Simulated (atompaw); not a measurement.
## PBE PAW (atompaw) dataset for Cr (Z = 24), scalar-relativistic all-electron reference.

```json
{"Element": "Cr", "Generator": "atompaw 4.2.0.5", "Type": "PAW", "Functional": "PBE", "Relativity": "scalar-relativistic", "Frozen core": "[Ne]", "Valence charge": "14", "Reference configuration": "3s2 3p6 3d5.5 4s0.5 4p0", "Partial waves": "3s (bound): rc 1.20 bohr; 4s (bound): rc 0.98 bohr; 3p (bound): rc 1.65 bohr; 4p (bound, empty): rc 1.65 bohr; 3d (bound): rc 1.30 bohr; 3d channel at 4.5 Ry: rc 1.30 bohr", "Local potential": "bessel scheme, radius 1.25 bohr", "Core correction": "smooth core density matched at 1.05 bohr", "Augmentation charge": "besselshape compensation charge, radius 1.60 bohr; PAW radius 1.65 bohr; waves and projectors: custom polynom vanderbiltortho"}
```

All-electron outer shells of the reference configuration (PBE, scalar-relativistic, ld1.x):

```
shell  level (eV)  outermost node (bohr)  outermost maximum (bohr)
   2s     -665.71                   0.09                      0.24
   2p     -559.29                      –                      0.20
   3s      -72.67                   0.36                      0.78
   3p      -44.17                   0.33                      0.80
   4s       -3.71                   1.12                      2.81
   3d       -1.94                      –                      0.85
   4p       -0.87                   1.26                      4.15
```

(1) Estimate the cutoffs (Ry, on a coarse ladder) from which the occupation-weighted sum of valence levels, in a spherical-Bessel basis at the reference potential, stays within 10 and 1 mRy of its value at 400 Ry.

(2) Does the potential have ghost states?

(3) Is the overlap operator S = 1 + Σ q|β⟩⟨β| positive definite (Bessel basis up to 400 Ry)?

(4) Which valence shell sets the plane-wave cutoff?

## Answers

(1) 60 Ry and 100 Ry.

(2) No extra level below or beside the all-electron valence levels (s, p, d, f tested).

(3) Yes: its lowest eigenvalue is 0.67 (s channel).

(4) 3d: its level needs 80 Ry to come within 1 mRy, against 45 Ry for 4s.

The atompaw run behind this took 6.2 s (wall time) on one thread (processor not recorded).
